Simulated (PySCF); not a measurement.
Electronic absorption of InMe2(fmdMe)

Species: InMe2(fmdMe), C₅H₁₃InN₂.
Z-matrix (Å and degrees, PBE0-D3(BJ)/def2-SVP geometry), rows numbered from 1:
```
In
C   1  2.1606
H   2  1.0992  1  109.51
H   2  1.1001  1  110.93  3  -120.20
H   2  1.1003  1  110.62  3   119.82
C   1  2.1608  2  132.75  3   174.39
H   6  1.0993  1  109.45  2   175.08
H   6  1.1001  1  111.19  2    54.78
H   6  1.1004  1  110.46  2   -65.25
N   1  2.2638  2  110.63  3    26.89
C  10  1.4297  1  145.71  2    79.16
C  10  1.3147  1   91.51  2  -102.57
N  12  1.3149 10  117.53  1     0.38
C  13  1.4299  1  145.98  2   -77.64
H  11  1.1046 10  111.66  1   -61.02
H  11  1.1057 10  111.87  1   178.70
H  11  1.1047 10  111.68  1    58.47
H  12  1.1096 10  121.24  1  -179.59
H  14  1.1047 13  111.69  1   -59.67
H  14  1.1056 13  111.87  1  -179.94
H  14  1.1047 13  111.67  1    59.80
```

Computed, not measured: TDDFT PBE0/def2-SVPD, vertical, gas phase, core orbitals frozen in the response, def2 core potentials past Kr (PySCF 2.14.0, density-fitted response routines). Spin–orbit coupling is left out.

List the vertical singlet excitations with oscillator strengths and describe the spectrum.

```
state  λ (nm)  E (eV)       f  main configurations (H = HOMO, L = LUMO)
   S1   250.3    4.95  0.0000                                 H→L (97%)
   S2   244.5    5.07  0.0000                               H→L+1 (99%)
   S3   222.0    5.58   0.137                               H→L+2 (89%)
   S4   217.9    5.69  0.0002                               H→L+3 (96%)
   S5   203.3    6.10  0.0087                             H-1→L+1 (91%)
   S6   202.6    6.12   0.142                               H-1→L (92%)
   S7   196.6    6.31   0.020                  H→L+4 (86%), H→L+5 (12%)
   S8   195.0    6.36  0.0001                               H→L+6 (84%)
   S9   193.8    6.40   0.012                  H→L+5 (79%), H→L+4 (11%)
  S10   189.6    6.54   0.031                               H-2→L (97%)
```

Triplets (Tamm–Dancoff): T1 3.95 eV, H→L+2 (95%); T2 4.90 eV, H→L (94%); T3 4.96 eV, H→L+1 (97%); T4 5.49 eV, H-1→L (80%), H-1→L+3 (9%).

The lowest singlet comes at 250 nm (478 kJ/mol) in the ultraviolet; it is dark (f under 0.0005); its leading configuration is HOMO→LUMO (97%). The most intense listed level is S6 at 6.12 eV (203 nm, f = 0.142), 1.17 eV above S1. Löwdin shares by element: HOMO nitrogen 68%, carbon 14% or more (atoms not listed hold the other 18%); LUMO indium 56%, carbon 13% or more (atoms not listed hold the other 31%). Orbital energies (eV): HOMO-3 -8.31, HOMO-2 -7.47, HOMO-1 -7.05, HOMO -5.89, LUMO -0.01, LUMO+1 0.35, LUMO+2 0.60. Of the 10 states listed, 5 reach f = 0.01 and 4 stay under 0.0005. The listed states span 1.59 eV, and the widest gap between neighbours is 0.51 eV (S2 to S3). The window holds the lowest 10 singlets.

One conformer stands for the species.

The TDDFT PBE0/def2-SVPD run behind this (21 atoms in its input) took 3.7 min of wall time on one thread of AMD EPYC, with a peak memory of 1.3 GiB. The host was shared with other jobs, which can slow a run.
